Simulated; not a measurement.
Species: C$_{3}$H$_{9}$N, charge 0, singlet. C3H9N (propan-2-amine, SMILES NC(C)C).
B3LYP-D3(BJ)/def2-TZVP minimum from the program:
```xyz
13

C     -0.5504     1.2072     0.5695
C     -0.0176     0.1110    -0.3451
C      1.4210    -0.2554    -0.0014
N     -0.8594    -1.0820    -0.1956
H      0.0508     2.1139     0.4812
H     -0.5311     0.8728     1.6086
H     -1.5818     1.4641     0.3156
H     -0.0303     0.4966    -1.3771
H      1.7951    -1.0413    -0.6623
H      1.4813    -0.6202     1.0259
H      2.0784     0.6096    -0.1059
H     -0.5446    -1.8225    -0.8123
H     -1.8207    -0.8757    -0.4428
```

Total energies in hartree. UHF or UKS for unpaired electrons; spin-orbit terms are left out. Correlated methods leave the cores frozen. No relativity. For partners of very few electrons the exact lower level stands in for a higher one.

```csv
species,HF/cc-pVTZ,CCSD(T)/cc-pVTZ,HF/cc-pVQZ,CCSD(T)/cc-pVQZ,CCSD(T)/cc-pVDZ,CCSDT(Q)/cc-pVDZ
"1: C3H9N (propan-2-amine, SMILES CC(C)N)",-173.35500,-174.18368,-173.36725,-174.23805,-173.98990,-173.99191
2: C (triplet),-37.69157,-37.78076,-37.69331,-37.78654,-37.76038,-37.76071
3: N (quartet),-54.40069,-54.51471,-54.40372,-54.52482,-54.47850,-54.47866
4: H (doublet),-0.49981,-0.49981,-0.49995,-0.49995,-0.49928,-0.49928
```

Problem. Work out the atomisation energy (electronic, to ground-state atoms) in kcal/mol: take Hartree-Fock from cc-pVQZ, extrapolate the CCSD(T) correlation energy as X^-3 (X = 3, 4), and add CCSDT(Q) - CCSD(T) in cc-pVDZ. 1 hartree = 627.51 kcal/mol.

Solution. 
Species 1: correlation (64·(-0.87080) - 27·(-0.82868))/37 = -0.90154; step -0.00201; E1 = -173.36725 + (-0.90154) + (-0.00201) = -174.27080
Species 2: correlation (64·(-0.09323) - 27·(-0.08919))/37 = -0.09618; step -0.00033; E2 = -37.69331 + (-0.09618) + (-0.00033) = -37.78982
Species 3: correlation (64·(-0.12110) - 27·(-0.11402))/37 = -0.12627; step -0.00016; E3 = -54.40372 + (-0.12627) + (-0.00016) = -54.53015
Species 4: correlation (64·(0.00000) - 27·(0.00000))/37 = 0.00000; step +0.00000; E4 = -0.49995 + (0.00000) + (+0.00000) = -0.49995
-1·E1 +3·E2 +1·E3 +9·E4 = 1.87164 hartree = 1174.5 kcal/mol.
